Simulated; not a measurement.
## Ligand exchange: C4H9Cl + B(CH3)2(SH) → C4H10S + B(CH3)2Cl

Species: C4H9Cl (1-chlorobutane) `CCCCCl`, singlet; B(CH3)2(SH), singlet; C4H10S (1-butanethiol) `CCCCS`, singlet; B(CH3)2Cl (chlorodimethylborane), singlet. The partners trade Cl for SH: C–Cl and B–SH bonds give way to C–SH and B–Cl.

Shapes, held fixed at every level: PBE0-D4/def2-TZVP. Flexible molecules stand in one conformer, not always the lowest. Programs: an electronic-structure code. The zero-point and thermal change to 298 K, harmonic and unscaled (PBE0-D4/def2-TZVP), is -1.5 kJ/mol.

| level | kind | ΔH(298 K) (kJ/mol) | less CCSD(T)/CBS estimate |
| --- | --- | --- | --- |
| HF/def2-SVP | Hartree–Fock | -28.4 | -8.0 |
| SPW92/def2-TZVPP | LDA | -15.4 | +5.0 |
| BHLYP-D4/def2-TZVPP | global hybrid | -21.1 | -0.7 |
| PBE0-D4/def2-TZVPP | global hybrid | -18.4 | +2.0 |
| r2SCAN0-D4/def2-TZVPP | global hybrid | -20.5 | -0.1 |
| CCSD(T)/def2-SVP | coupled cluster or CI | -22.0 | -1.6 |
| CCSD/def2-TZVPP | coupled cluster or CI | -21.7 | -1.3 |
| CCSD(T)/CBS estimate | coupled cluster or CI | -20.4 | 0.0 |

The highest level, CCSD(T)/CBS estimate, gives ΔH(298 K) = -20.4 kJ/mol; the levels span -28.4 to -15.4. The column of differences is taken from that level and isn't an error. No measured value is set beside it here. The CBS estimate extrapolates MP2 from def2-TZVPP and def2-QZVPP and adds CCSD(T) − MP2 in the triple-zeta set, cores frozen.

Time and hardware: 28 of the runs behind this (inputs of 10 to 15 atoms) took 0.85 s to 18 min of wall time each (median 4.2 s), on 2 to 4 threads of Arm Neoverse V1 or Intel Xeon 6975P-C (where recorded). Some hosts were shared, so the times are rough. The program was a development build.
